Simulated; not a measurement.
CH$_{7}$FSSi$_{2}$ (`C[SiH2]S[SiH2]F`). Total charge 0; spin multiplicity 1.

```xyz
12

C    -0.855    1.412   -0.952
Si   -0.799   -0.445   -0.868
S     1.221   -1.166   -0.653
Si    1.436   -0.888    1.427
F     1.336    0.663    1.817
H    -1.884    1.756   -1.087
H    -0.460    1.846   -0.031
H    -0.255    1.778   -1.788
H    -1.292   -1.065   -2.124
H    -1.596   -0.949    0.282
H     0.362   -1.570    2.183
H     2.785   -1.371    1.795
```

(1) What are the harmonic wavenumbers in cm⁻¹ at PBE0-D4/def2-TZVP (finite differences of forces, unscaled)? (An estimate is asked.)

(2) Is this a minimum?

(3) Give the ideal-gas thermochemistry at 298.15 K and 1 bar (rigid rotor, harmonic oscillator; point group C1, symmetry number 1).

(4) Rotational constants (cm⁻¹)?

Answers

(1) The calculation gave: 28, 59, 136, 174, 184, 262, 470, 479, 535, 605, 684, 695, 741, 747, 863, 873, 890, 923, 938, 951, 1278, 1442, 1450, 2215, 2234, 2248, 2262, 3051, 3137, 3148.

(2) Yes, all 30 modes are real.

(3) Zero-point energy 201.6 kJ/mol; H(298) − E = 226.3 kJ/mol; entropy 388.5 J/(mol·K), of which translation 169.2, rotation 118.1, vibration 101.2; G(298) − E = 110.5 kJ/mol. Modes under 100 cm⁻¹ are hindered rotations or soft bends, so the harmonic entropy is rough.

(4) 0.1121, 0.05501, 0.0422.

Wall times of runs on this molecule (12 atoms): PBE0-D4/def2-TZVP relaxation, 46 s; PBE0-D4/def2-TZVP vibrational analysis, 2.8 min. They ran on 4 threads (processor not recorded). The program was a development build.
